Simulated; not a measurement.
Computed with an electronic-structure code on PBE0-D4/def2-TZVP structures; ΔE is electronic, products minus reactants. CBS: MP2 limit from def2 TZ/QZ plus the TZ coupled-cluster correction, frozen cores. DFT in def2-TZVPP. B3LYP here is the variant with VWN-RPA as its local correlation; programs differ in this. Elements past krypton have def2 core potentials. For Sn outer-core shells are correlated without core-valence functions, which leaves a few kJ/mol of doubt a bond. One conformer a species, not always the lowest.

Reaction (redistribution): `B[SiH](F)CC` + `[NH2][Sn][OH]` → `B[SiH](N)F` + `C[CH2][Sn][OH]`

`B[SiH](F)CC`:

Cartesian coordinates in Å:
```
B 1.090 -2.021 1.178
Si 0.076 -0.309 0.943
F -1.428 -0.408 1.518
C -0.027 0.224 -0.849
C -0.809 1.520 -1.052
H 2.225 -2.078 0.801
H 0.632 -3.004 1.681
H 0.751 0.762 1.739
H 1.000 0.328 -1.216
H -0.476 -0.587 -1.433
H -0.855 1.797 -2.108
H -1.834 1.426 -0.689
H -0.346 2.351 -0.512
```

`[NH2][Sn][OH]`:

Z-matrix (Å, degrees):
```
N
Sn 1 2.022
H 1 1.010 2 126.2
H 1 1.009 2 123.1 3 -180.0
O 2 1.984 1 96.6 3 -0.1
H 5 0.960 2 116.5 1 -0.1
```

`B[SiH](N)F`:

Z-matrix (Å, degrees):
```
Si
N 1 1.703
F 1 1.613 2 114.6
B 1 2.005 2 106.3 3 117.9
H 1 1.484 2 105.9 3 -115.4
H 2 1.006 1 122.8 3 86.5
H 2 1.006 1 122.2 3 -72.9
H 4 1.195 1 123.8 2 123.8
H 4 1.198 1 119.3 2 -54.0
```

`C[CH2][Sn][OH]`:

```xyz
10

C     0.749   -0.597    0.280
C     0.444    0.441   -0.786
Sn   -1.563    1.366   -0.736
O    -2.237    0.377    0.846
H     0.061   -1.447    0.228
H     1.760   -1.007    0.187
H     0.674   -0.178    1.289
H     0.558    0.017   -1.792
H     1.161    1.271   -0.743
H    -1.608   -0.243    1.227
```

| level | ΔE (kJ/mol) | difference from CCSD(T)/CBS |
| --- | --- | --- |
| PBE-D4 | 8.9 | 2.8 |
| r2SCAN-D4 | 10.3 | 4.2 |
| PBE0-D4 | 7.4 | 1.3 |
| B3LYP-D4 | 6.8 | 0.7 |
| ωB97X-V | 9.1 | 3.0 |
| ωB97M-V | 6.7 | 0.6 |
| B2PLYP | 7.3 | 1.2 |
| PBE | 10.0 | 3.9 |
| r2SCAN | 10.4 | 4.3 |
| PBE0 | 8.3 | 2.2 |
| B3LYP | 8.8 | 2.7 |
| HF/def2-TZVPP | 6.8 | 0.7 |
| MP2/def2-TZVPP | 3.9 | -2.2 |
| SCS-MP2/def2-TZVPP | 4.9 | -1.2 |
| CCSD/def2-TZVPP | 3.8 | -2.3 |
| CCSD(T)/def2-TZVPP | 3.7 | -2.4 |
| HF/def2-QZVPP | 6.9 | 0.8 |
| MP2/def2-QZVPP | 5.3 | -0.8 |
| SCS-MP2/def2-QZVPP | 6.1 | 0.0 |
| HF/CBS(def2) | 6.9 | 0.8 |
| MP2/CBS(def2) | 6.3 | 0.2 |
| CCSD/CBS(def2) | 6.2 | 0.1 |
| CCSD(T)/CBS | 6.1 | 0 |

Largest T1 diagnostic among the species: 0.017.

CCSD(T)/CBS has its own doubt, a few kJ/mol and more with outer-core shells, so smaller differences from it don't rank the levels.

Wall times of runs on species here (6 to 13 atoms): PBE-D4/def2-TZVPP single point (4 runs), 0.95 to 7.5 s each on 2 to 4 threads; r2SCAN-D4/def2-TZVPP single point (4 runs), 1.6 to 11 s each on 2 to 4 threads; B97M-V/def2-TZVPP single point (3 runs), 3 to 19 s each on 2 to 4 threads; MP2/def2-QZVPP single point (3 runs), 4.1 to 23 s each on 2 to 4 threads; PBE0-D4/def2-TZVP relaxation (4 runs), 8.5 to 39 s each on 2 to 4 threads, plus one NVIDIA H100 GPU for one of the runs; PBE0-D4/def2-TZVP vibrational analysis (3 runs), 26 to 87 s each on 2 to 4 threads, plus one NVIDIA H100 GPU for one of the runs. They ran on various AMD EPYC, Arm Neoverse and Intel Xeon processors. The hosts and some GPUs were shared with other jobs. The program was a development build.
